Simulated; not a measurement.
Reactions of `F[SiH2][AlH2]`.

Isolated molecules relaxed with PBE0-D4/def2-TZVP; ΔE leaves out vibrations. CBS: MP2 limit from def2 TZ/QZ plus the TZ coupled-cluster correction, frozen cores. This one scheme is used for every species. Double bonds are as drawn, so ΔE can hold a change between cis and trans. Functionals use def2-TZVPP. def2 core potentials past Kr. For Ga, Ge, Sn outer-core shells are correlated without core-valence functions, which leaves a few kJ/mol of doubt a bond. Scalar relativity is left out up to krypton. One conformer a species, not always the lowest. Close contacts that the SMILES don't draw, and that count in the energies: Al···F 2.00 Å in `FC[S][AlH2]`; Cl···Al 2.51 Å in `F[SiH]([AlH2])[AlH][Cl]`.

```
                                                                                 reaction  ωB97X-V (kcal/mol)  r2SCAN-D4 (kcal/mol)
                       `F[SiH2][AlH2]` + `C[NH][GeH3]` → `C[N]([GeH3])[SiH2]F` + `[AlH3]`               -21.7                 -20.9
                        `F[SiH2][AlH2]` + `[CH3][GeH3]` → `F[SiH2][CH2][GeH3]` + `[AlH3]`                -4.3                  -3.6
                          `F[SiH2][AlH2]` + `O/C=N/CF` → `O/C=N/[CH2][AlH2]` + `F[SiH2]F`               -46.5                 -47.8
                        `F[SiH2][AlH2]` + `SC[O][SnH3]` → `[AlH2][SiH2]S` + `FC[O][SnH3]`                14.2                  14.4
                  `F[SiH2][AlH2]` + `N[Si](F)(Cl)Cl` → `F[SiH2]N[Si](F)(Cl)Cl` + `[AlH3]`               -18.9                 -18.5
                      `F[SiH2][AlH2]` + `ClC1(Cl)BO1` → `[AlH2][C]1(Cl)BO1` + `F[SiH2]Cl`               -44.0                 -45.4
                                      `F[SiH2][AlH2]` + `FCS` → `FC[S][AlH2]` + `F[SiH3]`               -31.0                 -31.6
`F[SiH2][AlH2]` + `[SiH3][N]([SiH3])[GaH2]` → `F[SiH2][N]([SiH3])[GaH2]` + `[AlH2][SiH3]`                -9.6                 -10.1
                             `F[SiH2][AlH2]` + `CC(N)=S` → `CC(=S)[NH][AlH2]` + `F[SiH3]`               -23.0                 -23.3
                    `F[SiH2][AlH2]` + `C[O][AlH][Cl]` → `F[SiH]([AlH2])[AlH][Cl]` + CH₃OH                28.6                  26.6
```

Q: Give the CCSD(T)/CBS values in the same order. (Best estimate.)

A: Computed: -22.6, -5.1, -50.8, 16.6, -19.7, -46.2, -32.4, -9.7, -25.1, 28.2 kcal/mol.

Largest T1 diagnostic: 0.017, for `CC(=S)[NH][AlH2]`.

Wall-clock times of runs on species here (4 to 13 atoms): PBE0-D4/def2-TZVPP single point (28 runs), 0.35 to 13 s each on 2 to 4 threads, plus one NVIDIA H100 GPU for 2 of the runs; wB97X-V/def2-TZVPP single point (28 runs), 1.3 to 25 s each on 2 to 4 threads, plus one NVIDIA H100 GPU for 2 of the runs; PBE0-D4/def2-TZVP relaxation (28 runs), 1.1 s to 2.9 min each on 2 to 4 threads, plus one NVIDIA H100 GPU for 3 of the runs; PBE0-D4/def2-TZVP vibrational analysis (24 runs), 4.1 s to 3.3 min each on 2 to 4 threads, plus one NVIDIA H100 GPU for 2 of the runs. They ran on various AMD EPYC, Arm Neoverse and Intel Xeon processors (where recorded). Some hosts and some GPUs were shared, so the times are rough. The program was a development build.
